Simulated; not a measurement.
An input meant for Hf2C2⁺ (charge 1, doublet).

```yaml
crystal:
  periodic: [false, false, false]
  atoms:
    - {symbol: Hf, position_ang: [0.765101, -0.207950, -1.286515]}
    - {symbol: Hf, position_ang: [-0.794295, -0.762762, 1.034859]}
    - {symbol: C, position_ang: [0.862585, 0.322248, 0.656475]}
    - {symbol: C, position_ang: [-0.833390, 0.648464, -0.404818]}
basis:
  gaussian: {orbitals: def2-SVPD}
total_charge: 1
magnetization: {spin_polarized: true, initial_magnetization: 1}
hamiltonian: {xc: {name: r2SCANh}, pseudopotentials: {relativity: none}}
kpoints: {mp_grid: {grid: [2, 2, 2]}}
output: {forces: true}
```

```sh
$ dft run in.yaml --threads 4 --pin off --events-out ev --progress --plain --max-ram 3916MiB
```

Output, abridged:

```
Error: invalid value for `basis.gaussian`: such a run doesn't read kpoints; remove what it names
```

In this input the input holds a key that doesn't belong there. The input was rejected before any iteration.

Time and hardware: the run behind this (4 atoms in its input) lasted 0.05 s of wall time on 4 threads of Arm Neoverse N1. The host was shared, and the program was a development build.
